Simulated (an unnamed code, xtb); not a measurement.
**Two isomers of C3H4Be**

Structure X: `[BeH][C]#CC`, a singlet. Structure Y: `C#[C][Be][CH3]`, a singlet. Both are isolated molecules in the gas phase, relaxed with B3LYP-D3(BJ)/def2-SVP.

Runs give these differences E(Y) − E(X): GFN2-xTB +35.9 kcal/mol; HF/STO-3G +2.1 kcal/mol (at GFN2-xTB geometries); r2SCAN-D4/def2-SVP −2.7 kcal/mol (at GFN2-xTB geometries).

Task: Estimate E(Y) − E(X) at the level CCSD(T)/def2-TZVP.

Result: Calculated at CCSD(T)/def2-TZVP: E(Y) − E(X) = −5.6 kcal/mol, so structure Y lies lower.

How the difference moves with the method:

```tsv
level	geometry	E(Y) − E(X) (kcal/mol)	departure from the last row (kcal/mol)	job, with rough time for the two
GFN2-xTB	GFN2-xTB	+35.9	+41.5	optimisation
HF/STO-3G	GFN2-xTB	+2.1	+7.7	single point, 0.2 s
r2SCAN-D4/def2-SVP	GFN2-xTB	−2.7	+2.8	single point, 2.7 s
B3LYP-D3(BJ)/def2-SVP	B3LYP-D3(BJ)/def2-SVP	−2.8	+2.7	optimisation, 16 s
HF/def2-TZVP	B3LYP-D3(BJ)/def2-SVP	−3.6	+2.0	part of the CCSD(T) run
MP2/def2-TZVP	B3LYP-D3(BJ)/def2-SVP	−5.2	+0.4	part of the CCSD(T) run
CCSD(T)/def2-TZVP	B3LYP-D3(BJ)/def2-SVP	−5.6		single point, 46 s
```

As drawn, Y has 1 C–Be, 1 C–H in place of 1 C–C, 1 Be–H.

GFN2-xTB, HF/STO-3G put the two in the other order. The largest departure from CCSD(T)/def2-TZVP is that of GFN2-xTB, 41.5 kcal/mol.

With harmonic frequencies from B3LYP-D3(BJ)/def2-SVP (ideal gas, rigid rotor, one conformer each, 298.15 K, 1 atm): on the last row, ΔE + ΔZPE = −5.3, ΔH = −5.1, ΔG = −5.6 kcal/mol.

The correlated steps freeze 3 core orbitals; the last core shell of Be is correlated, in a basis made for valence electrons. Codes used: unnamed code, xtb 6.7.1; the last row on 1 thread of Arm Neoverse V2 on a shared host.

Wall-clock times with 8 atoms in the input: unnamed code (10 runs), 0.1 to 60 s each. They ran on one thread of Arm Neoverse V2. The machines were shared, so the times are rough. The unnamed code was a development build.
